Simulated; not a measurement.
Gas-phase electronic energies from the program, PBE0-D4/def2-TZVP geometries. CCSD(T)/CBS adds triple-zeta CCSD(T) − MP2 to the extrapolated MP2 energy (def2 sets, frozen cores). DFT in def2-TZVPP. Elements past krypton have def2 core potentials. For I outer-core shells are correlated without core-valence functions, which leaves a few kJ/mol of doubt a bond. Each species was taken in one conformer, which may not be the lowest.

`O[SiH2]I` + `O[Si](O)(O)CF` → `O[SiH2]C[Si](O)(O)O` + `FI`  (formal exchange of groups at the Si–I bond)

```tsv
level	ΔE (kcal/mol)
r2SCAN-D4	26.6
MP2/def2-QZVPP	28.1
```

(1) What does CCSD(T)/CBS give? (Best estimate.)

Largest T1 diagnostic among the species: 0.012.

Answers

(1) The program gave: +25.8 kcal/mol. The listed levels differ from it by 0.8, 2.3 kcal/mol.

The D4 term adds −2.2 kcal/mol with B3LYP and −1.3 kcal/mol with PBE0; it sums over pairs of atoms, weighted by their polarisabilities, and B3LYP, whose exchange is more repulsive, gets the larger term. From PBE to PBE0 (25 % exact exchange), in def2-TZVPP and without D4, ΔE moves by +2.7 kcal/mol.

B3LYP here is the variant with VWN-RPA as its local correlation; programs differ in this.

CCSD(T)/CBS has its own doubt, a few kJ/mol and more with outer-core shells, so smaller differences from it don't rank the levels.

Wall-clock times of runs on species here (2 to 15 atoms): PBE0-D4/def2-TZVPP single point (4 runs), 0.76 to 14 s each on 2 to 4 threads, plus one NVIDIA H100 GPU for one of the runs; PBE0-D4/def2-TZVP vibrational analysis (2 runs), 11 s to 1.7 min each on 2 threads. They ran on various AMD EPYC and Arm Neoverse processors. The hosts and some GPUs were shared, and the program was a development build.
